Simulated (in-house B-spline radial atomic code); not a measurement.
**U2+: [Rn] 5f4**

Method: Dirac-Kohn-Sham relativistic LDA, spherical fractional occupations, Fermi nucleus of rms radius 5.8571 fm. Calculated with a radial B-spline atomic code at the basis-set limit.

Z_r = [3n² - l(l+1)]/(2<r>); Z_e = n√(-2ε); the last column is Slater's effective charge. Values are occupation-weighted means over j. An effective charge above Z reflects the relativistic contraction of the inner shells.

| shell | electrons | ε (eV) | <r> (bohr) | Z_r | Z_e | Slater |
| --- | --- | --- | --- | --- | --- | --- |
| 1s | 2 | -114750 | 0.01373 | 109.23 | 91.84 | 91.70 |
| 2s | 2 | -21461 | 0.05683 | 105.59 | 79.43 | 87.85 |
| 2p | 6 | -18214 | 0.05277 | 94.74 | 73.18 | 87.85 |
| 3s | 2 | -5428 | 0.1478 | 91.32 | 59.92 | 80.75 |
| 3p | 6 | -4508.2 | 0.151 | 82.81 | 54.61 | 80.75 |
| 3d | 10 | -3563.5 | 0.1386 | 75.78 | 48.55 | 70.85 |
| 4s | 2 | -1388.7 | 0.3213 | 74.70 | 40.41 | 64.25 |
| 4p | 6 | -1082.8 | 0.3437 | 66.93 | 35.68 | 64.25 |
| 4d | 10 | -732.65 | 0.3588 | 58.53 | 29.35 | 52.85 |
| 4f | 14 | -380.36 | 0.3553 | 50.66 | 21.15 | 41.45 |
| 5s | 2 | -315.56 | 0.6697 | 55.99 | 24.08 | 34.35 |
| 5p | 6 | -219.19 | 0.7495 | 48.70 | 20.07 | 34.35 |
| 5d | 10 | -107.51 | 0.8883 | 38.84 | 14.05 | 20.85 |
| 6s | 2 | -57.764 | 1.491 | 36.21 | 12.36 | 10.85 |
| 6p | 6 | -34.897 | 1.832 | 28.92 | 9.61 | 10.85 |
| 5f | 4 | -13.587 | 1.543 | 20.42 | 5.00 | 12.95 |

The least bound orbital is 5f7/2 at -13.25 eV, while the most diffuse is 6p3/2 (<r> = 1.912 bohr against 1.565 bohr): energy order and size order differ.

Spin-orbit splittings of the orbital energies (j = l + 1/2 above j = l - 1/2 when positive): 2p 3767 eV, 3p 868.9 eV, 3d 177.6 eV, 4p 226.9 eV, 4d 42.02 eV, 4f 10.99 eV, 5p 53.98 eV, 5d 8.013 eV, 6p 8.517 eV, 5f 0.7804 eV.

For the 1s electron the small component carries 12.6 % of the norm, the zero-frequency Breit interaction raises the level by 505.4 eV, self-energy by 346.4 eV, and vacuum polarisation lowers it by 86.14 eV.

Cost: the run behind this took 3.1 s of wall time on one thread (processor not recorded).
